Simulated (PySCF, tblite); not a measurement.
Isomers of C6H13O (doublet state). Computed with GFN2-xTB (tblite): harmonic, unscaled wavenumbers at the GFN2-xTB geometry, gas phase. Against measured fundamentals such values can be off by several per cent, at times by over 20. One conformer each. Open shells enter through the occupations alone, without spin polarisation, and single modes of such species can be off by tens of per cent.

Electronic energies: B3LYP/pcH-1 single points on the GFN2-xTB geometries (PySCF, gas phase).

| SMILES | electronic energy, lowest = 0 (kcal/mol) |
| --- | --- |
| CC[C@H](C)[CH]OC | 8.3 |
| CC(C)(C)C[CH]O | 0.0 |
| [CH2]C(C)(C)CCO | 10.2 |
| C[CH][C@H](C)COC | 11.8 |
| CC(C)(C)[CH]CO | 7.3 |

How do GFN2-xTB zero-point energies change the relative energies?

```json
{"SMILES": "CC(C)(C)C[CH]O", "ZPE (kcal/mol)": "110.6", "of it from modes above 1550 cm⁻¹": "56.9", "electronic (kcal/mol)": "0.0", "with ZPE, lowest = 0 (kcal/mol)": "0.0", "lowest mode (cm⁻¹)": "63", "rings": "0"}
{"SMILES": "CC(C)(C)[CH]CO", "ZPE (kcal/mol)": "109.6", "of it from modes above 1550 cm⁻¹": "56.5", "electronic (kcal/mol)": "7.3", "with ZPE, lowest = 0 (kcal/mol)": "6.3", "lowest mode (cm⁻¹)": "38", "rings": "0"}
{"SMILES": "CC[C@H](C)[CH]OC", "ZPE (kcal/mol)": "110.3", "of it from modes above 1550 cm⁻¹": "55.7", "electronic (kcal/mol)": "8.3", "with ZPE, lowest = 0 (kcal/mol)": "7.9", "lowest mode (cm⁻¹)": "38", "rings": "0"}
{"SMILES": "[CH2]C(C)(C)CCO", "ZPE (kcal/mol)": "109.7", "of it from modes above 1550 cm⁻¹": "57.0", "electronic (kcal/mol)": "10.2", "with ZPE, lowest = 0 (kcal/mol)": "9.2", "lowest mode (cm⁻¹)": "78", "rings": "0"}
{"SMILES": "C[CH][C@H](C)COC", "ZPE (kcal/mol)": "109.4", "of it from modes above 1550 cm⁻¹": "55.1", "electronic (kcal/mol)": "11.8", "with ZPE, lowest = 0 (kcal/mol)": "10.6", "lowest mode (cm⁻¹)": "59", "rings": "0"}
```

The zero-point energies span 1.2 kcal/mol, from `C[CH][C@H](C)COC` to `CC(C)(C)C[CH]O`. The order is unchanged.

And how do the electronic energies of GFN2-xTB itself compare?

`CC(C)(C)C[CH]O` 0.0; `CC(C)(C)[CH]CO` 8.1; `CC[C@H](C)[CH]OC` 5.3; `[CH2]C(C)(C)CCO` 13.5; `C[CH][C@H](C)COC` 11.8 kcal/mol, lowest = 0. Against the energies above, taken from the same isomer `CC(C)(C)C[CH]O`, the largest difference is 3.3 kcal/mol.

What do entropy and thermal enthalpy add at 298.15 K and 1 bar (rigid rotor, harmonic oscillator, one conformer each)?

| SMILES | point group | symmetry number | S (cal/(mol K)) | H − H(0) (kcal/mol) | ZPE + H − H(0) − TS (kcal/mol) |
| --- | --- | --- | --- | --- | --- |
| CC(C)(C)C[CH]O | C1 | 1 | 94.0 | 6.61 | 89.2 |
| CC(C)(C)[CH]CO | C1 | 1 | 97.3 | 6.86 | 87.5 |
| CC[C@H](C)[CH]OC | C1 | 1 | 99.5 | 6.91 | 87.5 |
| [CH2]C(C)(C)CCO | C1 | 1 | 95.7 | 6.80 | 87.9 |
| C[CH][C@H](C)COC | C1 | 1 | 99.3 | 6.95 | 86.8 |

S holds R ln(2S + 1) for the spin.

Wall-clock times with 20 atoms in the input: PySCF (5 runs), 51 s to 2.2 min each. They ran on one thread of various Arm Neoverse and Intel Xeon processors. The times give a sense of scale. The hosts were shared, so the times are rough.
